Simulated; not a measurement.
`C[O][In]([Cl])[Br]` + HBr → `[Cl][In]([Br])[Br]` + CH₃OH  (ligand exchange at the In–O bond)

Isolated molecules relaxed with PBE0-D4/def2-TZVP; ΔE leaves out vibrations. CCSD(T)/CBS is the MP2 limit (def2-TZVPP, def2-QZVPP) plus CCSD(T) − MP2 in def2-TZVPP, frozen cores. This one scheme is used for every species. DFT in def2-TZVPP. B3LYP here is the variant with VWN-RPA as its local correlation; programs differ in this. def2 core potentials past Kr. For Br, In outer-core shells are correlated without core-valence functions, which leaves a few kJ/mol of doubt a bond. Scalar relativity is left out up to krypton. Each species was taken in one conformer, which may not be the lowest.

```
   level  ΔE (kcal/mol)
 BLYP-D4          -23.2
B3LYP-D4          -25.7
  revPBE          -25.3
    PBE0          -27.6
```

Question: What does CCSD(T)/CBS give? (Best estimate.)

Answer: Computed: -25.3 kcal/mol. The listed levels differ from it by 2.1, -0.4, 0.0, -2.3 kcal/mol.

Largest T1 diagnostic among the species: 0.014.

From PBE to PBE0 (25 % exact exchange), in def2-TZVPP and without D4, ΔE moves by −2.7 kcal/mol. At CCSD(T), def2-SVP lies +0.9 kcal/mol from the extrapolated value and def2-TZVPP +0.7 kcal/mol.

CCSD(T)/CBS has its own doubt, a few kJ/mol and more with outer-core shells, so smaller differences from it don't rank the levels.

Wall times of runs on species here (2 to 8 atoms): BLYP-D4/def2-TZVPP single point (4 runs), 0.44 to 3.4 s each on 2 to 4 threads; CCSD(T)/def2-QZVPP single point (2 runs), 6.5 to 87 s each on 2 threads. They ran on AMD EPYC 7R13 or AMD EPYC 9R45 (where recorded). Some hosts were shared, so the times are rough. The program was a development build.
